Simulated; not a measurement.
Md69+, configuration [Ar] 3d10 4s2 4p2. Calculated with a radial shooting solver on a logarithmic mesh with Libxc functionals: Dirac Kohn-Sham, RPBE, spin-unpolarised, spherical densities, finite nucleus; open shells fill j = l - 1/2 first; Fermi nuclear charge, rms radius 5.89 fm (estimated from 0.836 A^(1/3) + 0.57 fm).

Normalised radial functions P(r) = r R(r) (large component), r in bohr:

```
   r/bohr * 3d3/2 (the largest magnitude, 2.99, reaches the edge; | marks zero)
0.0007966 *
0.0008982 *
 0.001013 *
 0.001133 *
 0.001277 *
  0.00144 *
 0.001624 *
 0.001831 *
 0.002048 *
 0.002309 *
 0.002603 *
 0.002935 *
 0.003283 *
 0.003701 *
 0.004173 *
 0.004705 *
 0.005305 *
 0.005934 *
  0.00669 |*
 0.007543 |*
 0.008505 |*
 0.009513 |*
  0.01073 | *
  0.01209 | *
  0.01363 |  *
  0.01537 |   *
   0.0172 |    *
  0.01939 |      *
  0.02186 |       *
  0.02465 |          *
  0.02757 |            *
  0.03108 |               *
  0.03505 |                   *
  0.03951 |                        *
  0.04455 |                             *
  0.04983 |                                 *
  0.05618 |                                       *
  0.06335 |                                            *
  0.07142 |                                                *
  0.07989 |                                                    *
  0.09007 |                                                      *
   0.1016 |                                                      *
   0.1145 |                                                    *
   0.1291 |                                                *
   0.1444 |                                           *
   0.1628 |                                    *
   0.1836 |                            *
    0.207 |                     *
   0.2315 |              *
    0.261 |         *
   0.2943 |    *
   0.3318 |  *
   0.3741 |*
   0.4185 |*
   0.4718 *
    0.532 *
   0.5998 *
   0.6709 *
   0.7564 *
   0.8529 *
```

3d3/2: eigenvalue -9162.2 eV, 0 radial nodes, <r> = 0.116 bohr, 90 % of the charge inside 0.180 bohr.

Timing: the run behind this needed 0.12 s of wall time on one thread (processor not recorded).
